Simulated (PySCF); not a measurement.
Work out the structure from these simulated measurements.

Formula: C5H12OSi.

- 13C NMR: chemical shifts (computed TMS as zero) by class: 147.2 (1 C), 121.4 (1 C), 76.8 (1 C), 50.0 (1 C), 25.8 (1 C) ppm [GIAO PBE0/pcSseg-1]
- UV, strongest line: among the 6 lowest singlet transitions: S3 at 7.17 eV (173 nm, f = 0.207) [TDDFT PBE0/def2-SVPD]
- NMR, other nuclei: isotropic shieldings of nuclei other than C and H, by class: 303 (1 O), 390 (1 Si) ppm [GIAO PBE0/pcSseg-1]
- 1H NMR: chemical shifts (computed TMS as zero) by class: 6.54 (1 H), 5.36 (1 H), 5.34 (1 H), 4.90 (3 H), 3.43 (1 H), 2.35 (1 H), 1.84 (1 H), 1.26 (3 H) ppm [GIAO PBE0/pcSseg-1]
- Polarisability: 91.2 au [PBE0/def2-SVPD]
- Dipole: 0.99 D [PBE0/def2-SVPD]
- UV, first state: lowest singlet excitation: 6.63 eV (187 nm, f = 0.017) [TDDFT PBE0/def2-SVPD]
- Rotational structure: rotational constants A, B, C: 2.829, 1.327, 0.973 GHz [GFN2-xTB]
- Triplet: lowest triplet excitation (Tamm–Dancoff): 4.45 eV [TDA PBE0/def2-SVPD]

The electronic properties come from PySCF, for the isolated species, density fitting. Levels stand in brackets. NMR shifts are as computed; neighbouring signals can stand in another order in a measured spectrum. Isolated species at its GFN2-xTB geometry (one conformer only). NMR values are class means; diastereotopic atoms form classes of their own.

**Question.** Give a SMILES that accounts for the data.

**Answer.** Numbering: `[CH2:1]=[CH:2][CH2:3][C@@H:4]([CH3:5])[O:6][SiH3:7]`. Its formula, C5H12OSi, gives 1 degree of unsaturation: 0 rings and 1 π bond in the structure found. 5 carbons fall into 5 classes; from least to most shielded: alkene CH carbon [C2] (147.2 ppm), terminal =CH2 carbon [C1] (121.4 ppm), sp3 carbon bound to oxygen [C4] (76.8 ppm), allylic carbon [C3] (50.0 ppm), methyl carbon [C5] (25.8 ppm). Hydrogen classes from least to most shielded: 1 H on an alkene CH carbon, C2 (6.54 ppm), 1 H on a terminal =CH2 carbon, C1 (5.36 ppm), 1 H on a terminal =CH2 carbon, C1 (5.34 ppm), 3 H on an oxygen-bound silicon, Si7 (4.90 ppm), 1 H on an sp3 carbon bound to oxygen, C4 (3.43 ppm), 1 H on an allylic carbon, C3 (2.35 ppm), 1 H on an allylic carbon, C3 (1.84 ppm), 3 H on a methyl carbon, C5 (1.26 ppm, a mean of values up to 0.6 ppm apart in this geometry). The other shieldings belong to: 303 ppm, silyl ether oxygen [O6]; 390 ppm, oxygen-bound silicon [Si7]. The optimised geometry has point group C1 and is an asymmetric top. Structure: `C=CC[C@@H](C)O[SiH3]`. Computed isomers that give other values at the same levels: `CO[C@@H]1[C@H](C)[C@H]1[SiH3]` (13C chemical shifts (computed TMS as zero) by class: 66.6 (1 C), 60.6 (1 C), 21.1 (1 C), 15.1 (1 C), 6.0 (1 C) ppm); `C=CO[SiH2]C(C)C` (13C chemical shifts (computed TMS as zero) by class: 152.9 (1 C), 100.6 (1 C), 18.5 (2 C), 17.8 (1 C) ppm); `C[C@@H](O)[C@H]1CC[SiH2]1` (13C chemical shifts (computed TMS as zero) by class: 76.2 (1 C), 42.3 (1 C), 26.4 (1 C), 26.2 (1 C), 5.8 (1 C) ppm). The assignments are read from this structure; whether some other isomer fits the data as well wasn't checked. The mirror image fits equally.

Shape of the structure used: `[CH2:1]=[CH:2][CH2:3][C@@H:4]([CH3:5])[O:6][SiH3:7]`: C1–C2–C3–C4 -116°, C2–C3–C4–C5 173°, C3–C4–O6–Si7 134°.

Wall time of the runs with 19 atoms in the input: TDDFT PBE0/def2-SVPD, 48 s; PBE0/pcSseg-1 NMR shielding (4 runs), 29 to 61 s each. They ran on one thread of various Arm Neoverse processors. This isn't a like-for-like benchmark. The hosts were shared, so the times are rough.
